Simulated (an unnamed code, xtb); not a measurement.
# C4H10Si2: which of two isomers lies lower

We compare I, `C=C1C[SiH2]C[SiH2]1`, a singlet, with II, `C=C[SiH]1C[SiH2]C1`, a singlet. Both are isolated molecules in the gas phase, relaxed with B3LYP-D3(BJ)/def2-SVP; the shapes shown needn't be the lowest conformers.

I (Å):

```xyz
16

C     0.3075    2.7009    1.7633
C    -0.1298    1.4389    1.6387
C    -1.4806    1.0628    1.0631
C     0.3188   -1.2255    0.5191
Si   -1.1165   -0.2549   -0.2723
Si    0.9335   -0.1012    1.9283
H     1.3144    2.9292    2.1277
H    -0.3228    3.5603    1.5023
H    -2.1043    0.5728    1.8358
H    -2.0435    1.9345    0.6917
H    -0.6650    0.4076   -1.5314
H    -2.3071   -1.1038   -0.5761
H     1.1118   -1.4323   -0.2167
H    -0.0249   -2.1965    0.9098
H     0.6296   -0.7255    3.2522
H     2.3909    0.2116    1.8736
```

II (Å):

```yaml
atoms:
  - { symbol: C, position_ang: [-0.9188, 2.0894, 3.1139] }
  - { symbol: C, position_ang: [-1.3898, 1.9149, 1.8714] }
  - { symbol: C, position_ang: [1.2619, 0.3586, 0.9760] }
  - { symbol: C, position_ang: [-1.0566, -0.6055, -0.0860] }
  - { symbol: Si, position_ang: [-0.4234, 1.1084, 0.4859] }
  - { symbol: Si, position_ang: [0.7461, -1.2250, 0.0374] }
  - { symbol: H, position_ang: [-1.5156, 2.5551, 3.9065] }
  - { symbol: H, position_ang: [0.0927, 1.7767, 3.3974] }
  - { symbol: H, position_ang: [-2.4128, 2.2550, 1.6566] }
  - { symbol: H, position_ang: [-0.3074, 2.0441, -0.6734] }
  - { symbol: H, position_ang: [2.1757, 0.8780, 0.6546] }
  - { symbol: H, position_ang: [1.3312, 0.1763, 2.0617] }
  - { symbol: H, position_ang: [1.4040, -1.3327, -1.2981] }
  - { symbol: H, position_ang: [0.9449, -2.5073, 0.7774] }
  - { symbol: H, position_ang: [-1.5611, -0.6767, -1.0601] }
  - { symbol: H, position_ang: [-1.7022, -1.0733, 0.6760] }
```

Problem. Which of the two would you expect CCSD(T)/def2-SVP + ΔMP2/def2-TZVPP electronic energies to favour?

Solution. Structure I; the calculation gives E(II) − E(I) = +3.5 kcal/mol.

The same difference at several levels:

```tsv
level	geometry	E(II) − E(I) (kcal/mol)	departure from the last row (kcal/mol)	job, with rough time for the two
GFN2-xTB	GFN2-xTB	+24.1	+20.6	optimisation
HF/STO-3G	GFN2-xTB	+15.4	+11.8	single point, 0.36 s
r2SCAN-D4/def2-SVP	GFN2-xTB	+7.3	+3.8	single point, 4 s
B3LYP-D3(BJ)/def2-SVP	B3LYP-D3(BJ)/def2-SVP	+6.5	+2.9	optimisation, 85 s
HF/def2-SVP	B3LYP-D3(BJ)/def2-SVP	+5.9	+2.3	part of the CCSD(T) run
MP2/def2-SVP	B3LYP-D3(BJ)/def2-SVP	+7.1	+3.6	part of the CCSD(T) run
CCSD(T)/def2-SVP	B3LYP-D3(BJ)/def2-SVP	+7.1	+3.5	single point
CCSD(T)/def2-SVP + ΔMP2/def2-TZVPP	B3LYP-D3(BJ)/def2-SVP	+3.5		single point, 51 s
```

As drawn, II has 1 C–Si, 1 C–H in place of 1 C–C, 1 Si–H. Structure I has a 5-membered ring, II a 4-membered ring.

The levels shown agree on the order. The largest departure from CCSD(T)/def2-SVP + ΔMP2/def2-TZVPP is that of GFN2-xTB, 20.6 kcal/mol. The last row adds to CCSD(T) the change of the MP2 difference between the two basis sets, here −3.5 kcal/mol, a large step that makes the value less sure.

With thermal terms from frequencies at re-optimised GFN2-xTB minima (ideal gas, soft modes damped towards free rotors, one conformer each, 298.15 K, 1 atm): on the last row, ΔE + ΔZPE = +3.9, ΔH = +4.4, ΔG = +3.2 kcal/mol.

The correlated steps freeze 14 core orbitals. Codes used: unnamed code, xtb 6.7.1; the last row on 4 threads of Arm Neoverse V1 on a shared host.

Wall-clock times with 16 atoms in the input: unnamed code (10 runs), 0.18 to 55 s each. They ran on 4 threads of Arm Neoverse V1. Each time covers all that its run computed. The machines were shared, so the times are rough. The unnamed code was a development build.
